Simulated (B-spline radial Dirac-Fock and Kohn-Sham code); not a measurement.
## X-ray scattering factor of Am¹¹⁺

System: Am¹¹⁺, [Xe] 4f14 5d10 5f2 6s2 6p2.

Model: Dirac-Fock orbitals of the configuration average with a finite nucleus. Program: an atomic code on a B-spline grid. f₀ is the Fourier transform of the spherical electron density, S the Waller-Hartree incoherent function, and s = sin θ/λ. The electron scattering factor follows from the Mott-Bethe formula f_e = 0.023934 Å⁻¹·(Z − f₀)/s².

| s (Å⁻¹) | f₀ | S | f_e (Å) |
| --- | --- | --- | --- |
| 0 | 84.000 | 0.000 | – |
| 0.04 | 83.694 | 0.299 | 169.122 |
| 0.05 | 83.523 | 0.465 | 109.873 |
| 0.07 | 83.073 | 0.895 | 58.259 |
| 0.09 | 82.482 | 1.448 | 36.987 |
| 0.11 | 81.761 | 2.105 | 26.188 |
| 0.14 | 80.454 | 3.247 | 17.762 |
| 0.18 | 78.357 | 4.964 | 12.295 |
| 0.22 | 75.946 | 6.781 | 9.422 |
| 0.28 | 71.969 | 9.492 | 7.031 |
| 0.36 | 66.458 | 12.871 | 5.271 |
| 0.46 | 59.913 | 16.719 | 3.969 |
| 0.58 | 53.086 | 21.015 | 2.982 |
| 0.74 | 45.735 | 26.349 | 2.153 |
| 0.94 | 38.689 | 32.342 | 1.525 |
| 1.19 | 32.038 | 38.611 | 1.064 |
| 1.52 | 25.342 | 44.770 | 0.722 |
| 1.92 | 19.517 | 50.536 | 0.490 |
| 2.44 | 15.198 | 56.785 | 0.321 |
| 3.1 | 12.386 | 63.001 | 0.206 |
| 3.94 | 9.572 | 68.213 | 0.132 |
| 5.01 | 6.782 | 72.329 | 0.084 |
| 6.36 | 5.075 | 75.689 | 0.053 |

f₀ starts at the number of electrons, 84, and has fallen to half at s ≈ 0.85 Å⁻¹. The sum of ⟨r²⟩ over the electrons is 26.07 bohr². For an ion f_e diverges as s goes to zero, because of the net charge.

Values without a named source are computed, but for edge energies of neutral atoms, which are taken from tables.
